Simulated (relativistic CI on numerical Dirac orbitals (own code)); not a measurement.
Radial Dirac CI calculation of Bk2+.

Command:

```sh
python run_levels.py task.json out
```

Input:

```
atom Bk  Z=97  charge=2  electrons=95
nucleus A=247  rms_radius_fm=5.8153
hamiltonian dirac-coulomb  breit=on  qed=on  c_scale=1
orbitals kli  potential=per-configuration
slater_scale 1
correlation none
mixing on
grid step=0.0125 r_max=86.5
scf mixing=0.4 start=green max_iterations=76 tolerance=0.01 node_fill=0.05
configurations
  [Rn] 5f9
end
```

Output:

```
SCF 1: [Rn] 5f9
 iter      energy (Ha)   residual   last orbital (Ha)
    1    -32129.710025   3.07e+00     -2.83710
    2    -32178.751514   1.10e+00     -1.70100
    3    -32182.177346   4.36e-01     -1.52416
    4    -32182.752348   2.07e-01     -1.57918
    5    -32182.858039   9.11e-02     -1.54036
    6    -32182.867223   2.34e-02     -1.49950
    7    -32182.870997   1.31e-02     -1.50383
    8    -32182.874763   1.27e-03     -1.51040
orbital energies (Ha): 5p3/2 -9.2577  5d3/2 -5.4114  5d5/2 -4.9900  6s -2.7291  6p1/2 -1.9587  6p3/2 -1.5104  5f5/2 -0.8975  5f7/2 -0.8447
configuration averages (Ha): Dirac-Coulomb, Breit, QED
  5f9                         -32182.874763   45.689805   32.525130
levels: no., configuration, term, J, E (cm-1), weight
   1 5f9                    6H*  15/2             0.0  0.79
   2 5f9                    6H*  13/2          6156.8  0.88
   3 5f9                    6F*  11/2          7437.0  0.40
   4 5f9                    6F*  9/2           8145.8  0.39
   5 5f9                    6F*  11/2         10095.5  0.45
   6 5f9                    6H*  9/2          11352.2  0.61
   7 5f9                    6F*  7/2          12684.3  0.35
   8 5f9                    6F*  7/2          13278.5  0.39
   9 5f9                    6F*  3/2          14126.1  0.46
  10 5f9                    6H*  5/2          14377.1  0.65
  11 5f9                    6F*  5/2          15261.0  0.71
  12 5f9                    2K*  15/2         16172.8  0.25
  13 5f9                    6F*  1/2          16312.2  0.66
  14 5f9                    6F*  9/2          20289.3  0.33
lowest total energy -32104.897395 Ha
end: converged
```

Against the reference input this run has: SCF tolerance 0.01. The reference run ends at -32104.897346 Ha with Breit and QED terms. The iteration limit was 76 against 150. This setting is bad on purpose; its numbers may not be properties of the ion.

With so few configurations and no correlation, terms lie too far apart (by 10 to 50 % or more near neutrality), their order can be wrong, and levels of other configurations are missing. Terms and fine structure of an open d or f shell near neutrality can be off by tens of per cent either way.

Run time about 0.15 s of CPU on one thread of Neoverse-V2 (shared host).
